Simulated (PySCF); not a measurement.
How good is the calculation?

Bonds (- single, = double, # triple, : aromatic): F1-C2 1.346 Å, C2:C3 1.385 Å, C3:C4 1.385 Å, C4:C5 1.388 Å, C5:N6 1.322 Å, N6:C7 1.320 Å, C7:C2 1.387 Å. C3 carries H8; C4 carries H9; C5 carries H10; C7 carries H11.

Published estimates (parent shift plus substituent increments) and measurements: δ 13C C2 159.8; C5 145.9; C7 138.3; C4 124.5; C3 122.7; δ 1H H11 8.54; H10 8.46; H8 7.41; H9 7.29 ppm (estimated from measurements, as parent shift plus tabulated substituent increment; solution, not stated per compound (mostly CDCl3 or CCl4); Pretsch, Buehlmann, Badertscher, Structure Determination of Organic Compounds, 4th ed. (2009)).

[PySCF: geometry: GFN2-xTB; PBE0/pcSseg-1 with gauge-including orbitals; non-relativistic Hamiltonian; gas phase; single conformer]

Q: Set the calculated values beside the experiment.

A: 
Reference values: estimated from measurements, as parent shift plus tabulated substituent increment (solution, not stated per compound (mostly CDCl3 or CCl4); Pretsch, Buehlmann, Badertscher, Structure Determination of Organic Compounds, 4th ed. (2009)).
| atoms | quantity | reference | computed | computed, scaled |
| --- | --- | --- | --- | --- |
| C2 | δ 13C | 159.8 | 169.3 | 163.4 |
| C5 | δ 13C | 145.9 | 151.1 | 145.6 |
| C7 | δ 13C | 138.3 | 144.5 | 139.1 |
| C4 | δ 13C | 124.5 | 129.3 | 124.3 |
| C3 | δ 13C | 122.7 | 128.7 | 123.6 |
| H11 | δ 1H | 8.54 | 8.90 | 8.50 |
| H10 | δ 1H | 8.46 | 8.79 | 8.39 |
| H8 | δ 1H | 7.41 | 7.64 | 7.31 |
| H9 | δ 1H | 7.29 | 7.45 | 7.13 |

Computed shifts are σ(ref) − σ with the named reference compound (TMS for H and C) calculated as an isolated molecule at the same level. The measured values may be among those fitted. Scaled to experiment by linear calibration (H and C: mostly CDCl3 data, vs TMS): 13C: δ = 180.61 − 0.978σ (rms 2.1 ppm, 210 shifts, 2.3 ppm with the 2 outliers that the fit left out); 1H: δ = 30.01 − 0.943σ (rms 0.16 ppm, 131 shifts, 0.17 ppm with the 2 outliers that the fit left out). Occasional misses reach two or three times the rms, and more in compound classes unlike the fitted ones.

Q: How far are the unscaled 13C shifts from the references?

A: Mean signed difference +6.34 ppm, mean absolute 6.34 ppm over 5 comparisons; the largest is +9.5 ppm at C2 (aromatic carbon bearing fluorine).

Q: How far are the unscaled 1H shifts from the references?

A: Mean signed difference +0.27 ppm, mean absolute 0.27 ppm over 4 comparisons; the largest is +0.36 ppm at H11 (hydrogen on an aromatic CH next to a ring nitrogen).

Cost: the PBE0/pcSseg-1 NMR shielding run behind this (11 atoms in its input) took 16 s on one thread (processor not recorded).
